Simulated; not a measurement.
Reaction (hydrogenolysis of the Si–C bond): `C[SiH](Cl)CN` + H₂ → `C[SiH2]Cl` + CH₃NH₂

Computed with an electronic-structure code on PBE0-D4/def2-TZVP structures; ΔE is electronic, products minus reactants. CCSD(T)/CBS is the MP2 limit (def2-TZVPP, def2-QZVPP) plus CCSD(T) − MP2 in def2-TZVPP, frozen cores. This one scheme is used for every species. Each species was taken in one conformer, which may not be the lowest.

| level | ΔE (eV) |
| --- | --- |
| CCSD(T)/def2-TZVPP | -0.25 |
| HF/def2-QZVPP | -0.56 |

Q: What does CCSD(T)/CBS give? (Best estimate.)

A: The calculation gave: -0.23 eV. The listed levels differ from it by -0.02, -0.33 eV.

Largest T1 diagnostic among the species: 0.009.

From PBE to PBE0 (25 % exact exchange), in def2-TZVPP and without D4, ΔE moves by −0.03 eV. The D4 term adds +0.15 eV with B3LYP and +0.09 eV with PBE0; it sums over pairs of atoms, weighted by their polarisabilities, and B3LYP, whose exchange is more repulsive, gets the larger term. In def2-TZVPP, CCSD(T) changes the Hartree–Fock value by +0.30 eV (the triples alone add +0.06 eV) and MP2 changes it by +0.37 eV.

B3LYP here is the variant with VWN-RPA as its local correlation; programs differ in this.

CCSD(T)/CBS has its own doubt, a few kJ/mol and more with outer-core shells, so smaller differences from it don't rank the levels.

Wall-clock times of runs on species here (2 to 8 atoms): CCSD(T)/def2-QZVPP single point, 0.15 s; PBE0-D4/def2-TZVP vibrational analysis (3 runs), 0.15 to 74 s each. They ran on 2 threads (processor not recorded). The program was a development build.
